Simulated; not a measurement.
A structure relaxed at PBE-D4/def2-SVP, charge 0, singlet:

```xyz
17

B    -0.932   -0.661    1.182
B     0.180   -0.931   -1.334
B    -1.372   -0.512   -0.545
B     0.101    0.236    0.024
C     0.553   -1.043    1.147
C     1.127   -1.185   -0.156
Si    0.650    2.165    0.046
H     1.217   -0.913    2.017
H    -1.586   -0.267    2.116
H     0.454   -0.763   -2.497
H    -2.365   -0.036   -1.034
H     0.057    2.928   -1.110
H     2.151    2.291   -0.051
H     0.230    2.865    1.315
H     2.224   -1.157   -0.265
H    -1.712   -1.421    0.404
H    -0.977   -1.597   -1.260
```

Problem. Give its formula, name or SMILES.

Solution. nido-2,3-C2B4H8 (SiH3 for H, site d on B) (C2H10B4Si).

Problem. Summarise the bond lengths by kind (pairs closer than 1.2 times the sum of covalent radii, bridged metal pairs left out).

Solution. 5 × B–B 1.75 to 1.79 Å; 4 × B–C 1.53 to 1.76 Å; 1 × C–C 1.43 Å; 1 × B–Si 2.01 Å; 7 × B–H 1.21 to 1.36 Å; 3 × H–Si 1.51 Å; 2 × C–H 1.10 Å.

The PBE-D4/def2-SVP relaxation behind this (17 atoms in its input) took 11 s on 4 threads of Arm Neoverse V1. The command was `dft run in.yaml --threads 4 --pin off --events-out ev --progress --plain --max-ram 4787MiB`. The host was shared, so the time is rough. The program was a development build.
